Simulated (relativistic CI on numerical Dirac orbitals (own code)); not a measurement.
Calculated at this level of theory: Dirac-Coulomb-Breit CI, separate exchange-only KLI orbitals for each configuration, model QED, unscaled Slater integrals (own radial code, finite nucleus).

Configuration list (outside the closed core [Ar] 3d10): 4s2.4p6.4d7, 4s2.4p6.4d6.4f, 4s2.4p5.4d8, 4s2.4p5.4d7.4f, 4s.4p6.4d8, 4s.4p6.4d7.4f, 4s2.4p6.4d6.5s, 4s2.4p6.4d5.4f.5s, 4s2.4p6.4d6.5p, 4s2.4p5.4d7.5s, 4s2.4p6.4d6.5f, 4s2.4p6.4d5.5s.5p, 4p6.4d8.4f, 4s2.4p6.4d6.6s, 4s.4p6.4d7.5s, 4p6.4d9, 4p5.4d10, 4p5.4d9.4f, 4s2.4p6.4d5.5s2, 4s2.4p6.4d4.4f.5s2, 4s2.4p5.4d5.4f.5s2, 4s.4p6.4d5.4f.5s2, 4p6.4d8.5s, 4p5.4d9.5s, 4p5.4d8.4f.5s, 4p6.4d7.5s2, 4p6.4d6.4f.5s2, 4p5.4d8.5s2, 4p5.4d7.4f.5s2. Double excitations out of closed p, d and f shells are left out; levels of such configurations are missing from the list, as are those of other unlisted configurations, and high levels can miss mixing partners.

At this charge energies of transitions that change n are usually good to better than 1 %, and those within a shell (Δn = 0) to a few per cent.

Outline of the computed level scheme of Bh LXV. Lowest level of each configuration: 4s2.4p6.4d7 4F_9/2 at 0.000 eV; 4s2.4p6.4d6.4f 4G°_9/2 at 350.199 eV.

Some strong electric-dipole decays among the lowest 45 levels: 4s2.4p6.4d6.4f 4G°_11/2 → 4s2.4p6.4d7 4F_9/2 (9.1e+11 s⁻¹); 4s2.4p6.4d6.4f 2D°_3/2 → 4s2.4p6.4d7 2P_3/2 (5.4e+11 s⁻¹); 4s2.4p6.4d6.4f 2F°_5/2 → 4s2.4p6.4d7 2D_5/2 (3.6e+11 s⁻¹); 4s2.4p6.4d6.4f 2F°_7/2 → 4s2.4p6.4d7 2D_5/2 (3.4e+11 s⁻¹); 4s2.4p6.4d6.4f 2D°_5/2 → 4s2.4p6.4d7 2P_3/2 (2.1e+11 s⁻¹); 4s2.4p6.4d6.4f 2D°_3/2 → 4s2.4p6.4d7 2D_5/2 (1.9e+11 s⁻¹); 4s2.4p6.4d6.4f 4F°_9/2 → 4s2.4p6.4d7 4F_9/2 (1.8e+11 s⁻¹); 4s2.4p6.4d6.4f 2F°_5/2 → 4s2.4p6.4d7 2P_3/2 (1.2e+11 s⁻¹).

LS names give the leading component of a level, which can be under half, so a name can repeat, a term be missing and a line seem to break the LS rules.

Timing: the run behind this took 15 s of wall time on one thread of Arm Neoverse V2. The host was shared, so the time is rough.
